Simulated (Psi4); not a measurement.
Here is a job for Psi4.
```
memory 2 GB

molecule {
-1 1
  O    -0.30337657    1.37094129    0.14916757
  S    -0.22682072   -0.02602722   -0.35122204
  O    -0.98528832   -0.96344190    0.49967529
  O     1.51716200   -0.40113072   -0.00777511
  H     1.80115449    0.36548603    0.49101065
}

set basis def2-sv(p)

energy('scf')
print_variables()
```

Question: What does this run give for the nuclear repulsion energy, number of basis functions, total energy?

Answer: 
```yaml
nuclear_repulsion_energy: 180.1942 Eh
number_of_basis_functions: 62
total_energy: -622.324535 Ha
```
